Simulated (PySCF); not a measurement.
Compound: C9H8.
SMILES: `C#C/C(C)=C\C#CC=C`

A PySCF run (density fitting, gas phase, GFN2-xTB geometry) gave HOMO -8.26 eV, LUMO 0.20 eV, dipole 0.31 D and E = -347.460 Eh.

Question: Which of these levels was it?
A. wB97X/pcSseg-1
B. PBE0/pcSseg-1
C. HCTH407/pcSseg-1
D. X3LYP/pcSseg-1
E. PBE0/6-31G-J

Answer: A. It is wB97X/pcSseg-1. All candidates on this geometry:

| level and settings | kind | basis functions | SCF cycles | E (Eh) | HOMO (eV) | LUMO (eV) | dipole (D) |
| --- | --- | --- | --- | --- | --- | --- | --- |
| HCTH407/pcSseg-1, fitting basis def2-qzvpp-jkfit | GGA | 193 | 12 | -347.5340 | -5.43 | -2.63 | 0.39 |
| X3LYP/pcSseg-1, grid level 4 | global hybrid | 193 | 14 | -347.4069 | -6.03 | -1.82 | 0.34 |
| PBE0/pcSseg-1 | global hybrid | 193 | 14 | -347.1334 | -6.22 | -1.77 | 0.34 |
| PBE0/6-31G-J | global hybrid | 140 | 15 | -347.1564 | -5.97 | -1.41 | 0.34 |
| wB97X/pcSseg-1, energy threshold 1e-07 Eh | range-separated hybrid | 193 | 10 | -347.4601 | -8.26 | 0.20 | 0.31 |

The nearest other candidate, by the summed differences of HOMO and LUMO, is PBE0/6-31G-J: its HOMO differs by +2.29 eV and its LUMO by -1.61 eV. Cycle counts include a coarse-grid stage where the run had one.

Timing: 5 timed runs behind this (inputs of 17 atoms) took 24 s to 2.3 min of wall time each (median 96 s), on one thread of Intel Xeon Platinum 8259CL or Intel Xeon at 2.5 GHz. Of these: PBE0/6-31G-J indirect spin-spin coupling, 24 s; X3LYP/pcSseg-1 NMR shielding, 2.3 min. This isn't a like-for-like benchmark. The hosts were shared, so the times are rough.
